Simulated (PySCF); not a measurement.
Isomers of C7H12F2, mass 134.091 u with the commonest isotopes. Theory: PBE0/pcSseg-1 in PySCF (dipole) on a GFN2-xTB geometry, gas phase. One conformer each, none proved a minimum here; rigid rotors.

Problem. Order these by out-of-plane moment Σ m c² = (Ia + Ib − Ic)/2, largest first.
A. `[CH3:1][C@@H:2]1[CH2:3][C@H:4]([F:5])[CH2:6][CH2:7][C@H:8]1[F:9]` with C1–C2–C3–C4 -179°, C2–C3–C4–F5 178°, C3–C4–C6–C7 -58°, C4–C6–C7–C8 57°
B. 1,1-difluorotetramethylcyclopropane, `CC1(C)C(C)(C)C1(F)F`
C. `[CH3:1][CH2:2][CH:3]1[CH2:4][C@@H:5]([F:6])[C@H:7]([F:8])[CH2:9]1` with C1–C2–C3–C4 177°, C2–C3–C4–C5 159°, C3–C4–C5–F6 -138°, C4–C5–C7–F8 112°, C5–C7–C9–C3 28°
D. `[CH3:1][C@@:2]1([F:3])[CH2:4][CH2:5][CH2:6][C@H:7]([F:8])[CH2:9]1` with C1–C2–C4–C5 74°, C2–C4–C5–C6 56°, C4–C5–C6–C7 -58°, C5–C6–C7–F8 178°
E. `[CH3:1][CH2:2][C@@H:3]([F:4])/[CH:5]=[CH:6]/[C@@H:7]([CH3:8])[F:9]` with C1–C2–C3–F4 63°, C2–C3–C5–C6 -117°, C5–C6–C7–C8 -118°

Solution. B (153.33 u·Å²), D (61.87 u·Å²), E (53.59 u·Å²), C (36.07 u·Å²), A (18.03 u·Å²).

Problem. Order these by rotational constant C, smallest first.
A. `[CH3:1][C@@H:2]1[CH2:3][C@H:4]([F:5])[CH2:6][CH2:7][C@H:8]1[F:9]` with C1–C2–C3–C4 -179°, C2–C3–C4–F5 178°, C3–C4–C6–C7 -58°, C4–C6–C7–C8 57°
B. `[CH3:1][CH2:2][CH:3]1[CH2:4][C@@H:5]([F:6])[C@H:7]([F:8])[CH2:9]1` with C1–C2–C3–C4 177°, C2–C3–C4–C5 159°, C3–C4–C5–F6 -138°, C4–C5–C7–F8 112°, C5–C7–C9–C3 28°
C. 1,1-difluorotetramethylcyclopropane (`CC1(C)C(C)(C)C1(F)F`)
D. `[CH3:1][CH2:2][C@@H:3]([F:4])/[CH:5]=[CH:6]/[C@@H:7]([CH3:8])[F:9]` with C1–C2–C3–F4 63°, C2–C3–C5–C6 -117°, C5–C6–C7–C8 -118°
E. `[CH3:1][C@@:2]1([F:3])[CH2:4][CH2:5][CH2:6][C@H:7]([F:8])[CH2:9]1` with C1–C2–C4–C5 74°, C2–C4–C5–C6 56°, C4–C5–C6–C7 -58°, C5–C6–C7–F8 178°

Solution. D (616.5 MHz), B (822.2 MHz), A (855.2 MHz), E (1027 MHz), C (1536 MHz).

Problem. Order these by radius of gyration √(Σ m r²/M), smallest first.
A. 1,1-difluorotetramethylcyclopropane (`CC1(C)C(F)(C1(C)C)F`)
B. `[CH3:1][C@@H:2]1[CH2:3][C@H:4]([F:5])[CH2:6][CH2:7][C@H:8]1[F:9]` with C1–C2–C3–C4 -179°, C2–C3–C4–F5 178°, C3–C4–C6–C7 -58°, C4–C6–C7–C8 57°
C. `[CH3:1][CH2:2][C@@H:3]([F:4])/[CH:5]=[CH:6]/[C@@H:7]([CH3:8])[F:9]` with C1–C2–C3–F4 63°, C2–C3–C5–C6 -117°, C5–C6–C7–C8 -118°
D. `[CH3:1][C@@:2]1([F:3])[CH2:4][CH2:5][CH2:6][C@H:7]([F:8])[CH2:9]1` with C1–C2–C4–C5 74°, C2–C4–C5–C6 56°, C4–C5–C6–C7 -58°, C5–C6–C7–F8 178°
E. `[CH3:1][CH2:2][CH:3]1[CH2:4][C@@H:5]([F:6])[C@H:7]([F:8])[CH2:9]1` with C1–C2–C3–C4 177°, C2–C3–C4–C5 159°, C3–C4–C5–F6 -138°, C4–C5–C7–F8 112°, C5–C7–C9–C3 28°

Solution. A (1.897 Å), D (2.033 Å), B (2.131 Å), E (2.203 Å), C (2.552 Å).

```json
{"SMILES": "C[C@@H]1C[C@H](F)CC[C@H]1F", "point group": "C1", "Ia (u·Å²)": "196.31", "Ib (u·Å²)": "430.70", "Ic (u·Å²)": "590.95", "κ": "-0.63", "μa (D)": "0.14", "μb (D)": "0.03", "μc (D)": "0.06"}
{"SMILES": "CC1(C)C(C)(C)C1(F)F", "point group": "C2v", "Ia (u·Å²)": "316.89", "Ib (u·Å²)": "318.86", "Ic (u·Å²)": "329.09", "κ": "0.67", "μa (D)": "2.38", "μb (D)": "0.11", "μc (D)": "0.00"}
{"SMILES": "CC[C@@H](F)/C=C/[C@@H](C)F", "point group": "C1", "Ia (u·Å²)": "143.74", "Ib (u·Å²)": "783.19", "Ic (u·Å²)": "819.75", "κ": "-0.98", "μa (D)": "0.12", "μb (D)": "0.02", "μc (D)": "0.56"}
{"SMILES": "C[C@@]1(F)CCC[C@H](F)C1", "point group": "C1", "Ia (u·Å²)": "214.54", "Ib (u·Å²)": "401.34", "Ic (u·Å²)": "492.14", "κ": "-0.65", "μa (D)": "0.22", "μb (D)": "1.95", "μc (D)": "1.37"}
{"SMILES": "CCC1C[C@@H](F)[C@H](F)C1", "point group": "C1", "Ia (u·Å²)": "193.77", "Ib (u·Å²)": "493.05", "Ic (u·Å²)": "614.67", "κ": "-0.77", "μa (D)": "1.99", "μb (D)": "0.47", "μc (D)": "0.06"}
```

Timing: 5 timed runs behind this (PBE0/pcSseg-1 NMR shielding; inputs of 21 atoms) took 39 to 78 s of wall time each (median 43 s), on one thread of various Arm Neoverse processors (where recorded). Some hosts were shared with other jobs, which can slow a run.
